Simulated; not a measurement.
Results of a calculation; reference values are marked as such.
Problem. Isoelectronic series with 3 electrons, all held in the configuration [He] 2s1, which need not be the ground one along the series. Code: a radial shooting solver on a logarithmic mesh with Libxc functionals. Model: scalar-relativistic Kohn-Sham, BLYP, spin-polarised, spherical densities, point nucleus; open shells are filled with parallel spins first (spin-orbit coupling, left out, can overturn this in heavy ions). Total energies (hartree) and orbital eigenvalues (hartree) (* marks an orbital that is empty in some or all of the ions):

ion,E (hartree),3s up*,2p up*,2s up,1s down,1s up
Ir74+,-7229.3792,-339.1951,-732.3993,-789.3793,-3151.775,-3152.742
Pt75+,-7440.3738,-349.2535,-752.9749,-813.2607,-3244.145,-3245.133
Au76+,-7655.4530,-359.5054,-773.8722,-837.6377,-3338.294,-3339.303
Hg77+,-7874.6949,-369.9543,-795.0932,-862.5212,-3434.254,-3435.285
Pb79+,-8325.9973,-391.4576,-838.5150,-913.8525,-3631.751,-3632.825
Bi80+,-8558.2328,-402.5198,-860.7202,-940.3243,-3733.360,-3734.458
Po81+,-8794.9812,-413.7944,-883.2577,-967.3504,-3836.930,-3838.051
At82+,-9036.3408,-425.2857,-906.1299,-994.9443,-3942.502,-3943.647
Rn83+,-9282.4145,-436.9981,-929.3391,-1023.120,-4050.119,-4051.288
Fr84+,-9533.3106,-448.9366,-952.8876,-1051.893,-4159.827,-4161.021
Ra85+,-9789.1426,-461.1059,-976.7779,-1081.278,-4271.674,-4272.894
Ac86+,-10050.0300,-473.5113,-1001.012,-1111.292,-4385.711,-4386.957

Estimate the row of Tl78+.

Solution. E (hartree) -8098.1812; 3s up* -380.6038; 2p up* -816.6401; 2s up -887.9222; 1s down -3532.061; 1s up -3533.113.

Cost: 13 timed runs behind this took 0.06 s of wall time each, on one thread (processor not recorded).
